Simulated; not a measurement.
Program: an electronic-structure code.

Input:

```yaml
crystal:
  periodic: [false, false, false]
  atoms:
    - { symbol: B, position_ang: [-0.702819, 1.753568, 1.43429] }
    - { symbol: C, position_ang: [-0.464122, 0.655726, 0.359709] }
    - { symbol: S, position_ang: [1.017739, -0.381153, 0.664851] }
    - { symbol: Ge, position_ang: [0.908531, -1.735678, -1.059326] }
    - { symbol: F, position_ang: [1.122812, -0.805402, -2.527505] }
    - { symbol: H, position_ang: [0.013344, 1.903031, 2.376292] }
    - { symbol: H, position_ang: [-1.650845, 2.467199, 1.293033] }
    - { symbol: H, position_ang: [-0.387508, 1.146242, -0.618494] }
    - { symbol: H, position_ang: [-1.368629, 0.035989, 0.296941] }
    - { symbol: H, position_ang: [-0.48762, -2.358098, -1.215384] }
    - { symbol: H, position_ang: [2.064417, -2.738426, -0.983708] }
basis:
  gaussian: { orbitals: def2-mTZVP }
hamiltonian:
  xc: pbe0
neb:
  order_check: false
  images: 5
  f_tol: 0.05
  max_iterations: 8
  initial_path: idpp
  final_atoms:
    - { symbol: B, position_ang: [-0.92657222, 0.92359145, 1.21430035] }
    - { symbol: C, position_ang: [-0.02897275, 1.27342272, -0.00472666] }
    - { symbol: S, position_ang: [1.55407246, 0.36538953, -0.25134637] }
    - { symbol: Ge, position_ang: [0.77174251, -1.63261683, -0.70272036] }
    - { symbol: F, position_ang: [0.02009128, -1.61472902, -2.28469416] }
    - { symbol: H, position_ang: [-0.59077781, 0.15899337, 2.06586452] }
    - { symbol: H, position_ang: [-1.97704173, 1.4870676, 1.31024076] }
    - { symbol: H, position_ang: [0.27033765, 2.32220509, 0.14685106] }
    - { symbol: H, position_ang: [-0.590969, 1.30327055, -0.94322253] }
    - { symbol: H, position_ang: [-0.37460202, -2.02126053, 0.24392928] }
    - { symbol: H, position_ang: [1.93799163, -2.62233592, -0.7737769] }
  n_images: 5
```

Command:

```bash
$ dft run input.yaml --threads 2 --pin off --max-ram 3072MiB --backend cpu --events-out ev --progress --plain --runs-dir out
```

Task: What does the program answer?

Result: The input was rejected before any iteration.

```
Error: YAML parse error: error: line 37 column 3: unknown field `n_images`, expected one of images, spring, climbing, order_check, relax_end_points, f_tol, exx_force_gate, max_iterations, max_displacement, density_extrapolation, optimiser, initial_path, freeze_fraction, magnetization_jump, magnetization_bend, levels_near_fermi, parallel_images, constraints, final_atoms
  --> <input>:37:3
   |
35 |     - { symbol: H, position_ang: [-0.37460202, -2.02126053, 0.24392…
36 |     - { symbol: H, position_ang: [1.93799163, -2.62233592, -0.77377…
37 |   n_images: 5
   |   ^ unknown field `n_images`, expected one of images, spring, climbing, order_check, relax_end_points, f_tol, exx_force_gate, max_iterations, max_displacement, density_extrapolation, optimiser, initial_path, freeze_fraction, magnetization_jump, magnetization_bend, levels_near_fermi, parallel_images, constraints, final_atoms
```

The PBE0/def2-mTZVP path search behind this (11 atoms in its input) lasted 0.02 s of wall time on 2 threads of Arm Neoverse V2. The host was shared with other jobs. The program was a development build.
